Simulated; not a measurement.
Species: the lithium ion Li+. Configuration: [He] (the NIST ground configuration). Method: Dirac Kohn-Sham, PBE, spin-unpolarised, spherical densities, point nucleus; speed of light set to 274.072 atomic units (2 times the physical value, a model run); computed with a radial shooting solver on a logarithmic mesh with Libxc functionals.

Radial electron density D(r) = 4 pi r^2 rho(r):

r (bohr),D(r) (e/bohr)
0.03394,0.1637
0.03677,0.1888
0.03983,0.2175
0.0428,0.2468
0.04637,0.2834
0.05023,0.3250
0.05441,0.3719
0.05848,0.4192
0.06335,0.4778
0.06862,0.5433
0.07434,0.6161
0.08053,0.6968
0.08654,0.7763
0.09375,0.8728
0.1016,0.9778
0.11,1.091
0.1182,1.200
0.1281,1.329
0.1387,1.465
0.1503,1.606
0.1628,1.752
0.175,1.884
0.1895,2.032
0.2053,2.176
0.2224,2.314
0.239,2.429
0.259,2.544
0.2805,2.642
0.3039,2.717
0.3292,2.766
0.3538,2.786
0.3832,2.777
0.4151,2.734
0.4497,2.657
0.4833,2.559
0.5236,2.419
0.5672,2.251
0.6144,2.058
0.6656,1.848
0.7153,1.649
0.7748,1.425
0.8394,1.203
0.9093,0.9924
0.9771,0.8161
1.059,0.6398
1.147,0.4871
1.242,0.3592
1.346,0.2559
1.446,0.1827
1.567,0.1209
1.697,0.07660
1.838,0.04626
1.976,0.02812
2.14,0.01534
2.318,0.007879

D(r) has 1 maximum, at r = 0.359 bohr.

Cost: the calculation behind this needed 0.03 s (wall time) on one thread (processor not recorded).
